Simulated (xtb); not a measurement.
xtb input:

```bash
xtb mol.xyz --gfnff --opt tight --chrg 0 --uhf 0
```
mol.xyz:
```
18

C     -3.99220331     0.49652687    -0.11591121
C     -2.64162961     0.87135852     0.48752805
C     -1.48055889     0.09533817    -0.13529627
C     -0.13740554     0.47263800     0.46953381
Se     1.32054159    -0.55714987    -0.37007087
C      2.78649132     0.22334522     0.67330435
H     -4.80457767     1.06224924     0.34352146
H     -4.01152390     0.69703876    -1.18968951
H     -4.20388240    -0.56593188     0.02533864
H     -2.65826281     0.68995676     1.56686942
H     -2.46719895     1.94442719     0.36001880
H     -1.65158845    -0.97773882    -0.00588543
H     -1.46031829     0.27808605    -1.21403907
H     -0.11742014     0.26268390     1.53946351
H      0.07581973     1.53144137     0.31886819
H      2.64575445     0.01595025     1.73200535
H      3.70588849    -0.24642573     0.33055257
H      2.84073213     1.29611772     0.50043316
```

Question: Predict the final energy.

Answer: -2.44288 Eh (GFN-FF).
